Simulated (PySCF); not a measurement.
One molecule, one basis, several functionals.

BrH7P2Si2.
Numbering: `[PH2:1][SiH2:2][PH:3][SiH2:4][Br:5]` (hydrogens: H6, H7 on P1; H8, H9 on Si2; H10 on P3; H11, H12 on Si4)

Cartesian coordinates in Å at the PBE0-D3(BJ)/def2-SVP level; atoms count from 1:
```
atom  x, y, z in Å
P1     0.4359    1.5357    1.4130
Si2    1.1124   -0.6038    1.7528
P3     2.8780   -1.2222    0.4635
Si4    4.0504    0.6898    0.6755
Br5    4.4395    0.9999    2.8547
H6    -0.5674    1.4477    2.4286
H7     1.4160    2.0797    2.2992
H8    -0.0168   -1.4977    1.3532
H9     1.4898   -0.8967    3.1664
H10    2.2762   -0.8099   -0.7688
H11    3.3296    1.8987    0.1803
H12    5.3662    0.5731   -0.0127
```

PySCF, pcSseg-1 basis, density fitting, gas phase, PBE0-D3(BJ)/def2-SVP geometry. One functional is left out:

```json
{"functional": "B97-D", "exact exchange (%)": "0", "HOMO energy (eV)": "-6.38", "LUMO energy (eV)": "-1.39", "dipole moment (D)": "0.851"}
{"functional": "BLYP", "exact exchange (%)": "0", "HOMO energy (eV)": "-6.22", "LUMO energy (eV)": "-1.32", "dipole moment (D)": "0.767"}
{"functional": "BP86", "exact exchange (%)": "0", "HOMO energy (eV)": "-6.53", "LUMO energy (eV)": "-1.63", "dipole moment (D)": "0.818"}
{"functional": "LDA", "exact exchange (%)": "0", "HOMO energy (eV)": "-6.51", "LUMO energy (eV)": "-1.79", "dipole moment (D)": "0.826"}
{"functional": "OPBE", "exact exchange (%)": "0", "HOMO energy (eV)": "-6.46", "LUMO energy (eV)": "-1.44", "dipole moment (D)": "0.861"}
{"functional": "PBE", "exact exchange (%)": "0", "HOMO energy (eV)": "-6.42", "LUMO energy (eV)": "-1.54", "dipole moment (D)": "0.798"}
{"functional": "B3LYP", "exact exchange (%)": "20", "HOMO energy (eV)": "-7.25", "LUMO energy (eV)": "-0.82", "dipole moment (D)": "0.858"}
{"functional": "B97-2", "exact exchange (%)": "21", "HOMO energy (eV)": "-7.28", "LUMO energy (eV)": "-0.70", "dipole moment (D)": "0.909"}
{"functional": "PBE0", "exact exchange (%)": "25", "HOMO energy (eV)": "-7.50", "LUMO energy (eV)": "-0.70", "dipole moment (D)": "0.901"}
{"functional": "BHandHLYP", "exact exchange (%)": "50", "HOMO energy (eV)": "-8.40", "LUMO energy (eV)": "0.32", "dipole moment (D)": "0.955"}
```

**Question.** Predict the row of mPW1PW91 (25 % exact exchange) by straight lines through the other rows, and check it.

**Answer.** 
```csv
property,line,computed,computed − line,"PBE0 (25 %), for comparison"
HOMO energy (eV),-7.43,-7.53,-0.10,-7.50
LUMO energy (eV),-0.61,-0.69,-0.08,-0.70
dipole moment (D),0.892,0.915,+0.023,0.901
```

**Question.** Which of these properties follows the share of exact exchange most closely, and which least?

**Answer.** Most closely the HOMO energy, least the dipole moment; the correlations over the tabulated rows are HOMO energy -0.992, LUMO energy 0.977, dipole moment 0.861. The HOMO energy moves by -0.403 eV for every 10 %. Functionals with the same share still differ in their other parts: at 0 % BLYP and BP86 differ by 0.31 eV in it.

Time and hardware: 11 timed runs behind this (inputs of 12 atoms) took 19 to 42 s of wall time each (median 24 s), on one thread of Arm Neoverse V1 or Arm Neoverse V2. Among them: LDA/pcSseg-1 NMR shielding, 19 s; PBE/pcSseg-1 NMR shielding, 23 s; OPBE/pcSseg-1 NMR shielding, 24 s; BP86/pcSseg-1 NMR shielding, 24 s; B97-2/pcSseg-1 NMR shielding, 37 s; PBE0/pcSseg-1 NMR shielding, 42 s. The times give a sense of scale, and aren't a controlled comparison. The hosts were shared with other jobs, which can slow a run.
